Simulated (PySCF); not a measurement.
How methods differ on the ionisation energy of Sg⁸³⁺

Sg⁸³⁺ [Ar] 3d5 (6S) → Sg⁸⁴⁺ [Ar] 3d4 (5D), as a difference of total energies. Computed with PySCF 2.14 in an uncontracted even-tempered set (16 s from 31 bohr⁻², ratio 2.5; 13 p from 40 bohr⁻², ratio 2.5; 7 d from 40 bohr⁻², ratio 2.5; 4 f from 150 bohr⁻², ratio 2.7; 3 g from 220 bohr⁻², ratio 2.7), with scalar relativity by spin-free X2C-1e. Correlated levels: outer shells: [Ne] frozen; virtual orbitals above 40 to 60 times the deepest correlated orbital energy dropped. The calculations carry no spin-orbit coupling.

```json
{"method": "UHF", "ionisation energy (eV)": "11916.7"}
{"method": "LDA", "ionisation energy (eV)": "11908.1"}
{"method": "PBE", "ionisation energy (eV)": "11907.9"}
{"method": "PBE0", "ionisation energy (eV)": "11910.6"}
{"method": "r2SCAN", "ionisation energy (eV)": "11912.1"}
{"method": "TPSSh", "ionisation energy (eV)": "11907.3"}
{"method": "B97-3", "ionisation energy (eV)": "11911.2"}
{"method": "MP2 (outer shells)", "ionisation energy (eV)": "11917.1"}
{"method": "SCS-MP2 (outer shells)", "ionisation energy (eV)": "11916.5"}
```

Spin-orbit coupling is strong in these open shells (close to jj coupling). The scalar numbers leave it out and a first-order estimate fails, so it can dominate the gap to the real levels.

Breit and QED terms and the two-electron picture change are absent.

For comparison: 11710 ± 190 eV (theoretical estimate listed by NIST; NIST Atomic Spectra Database, ionization energies).
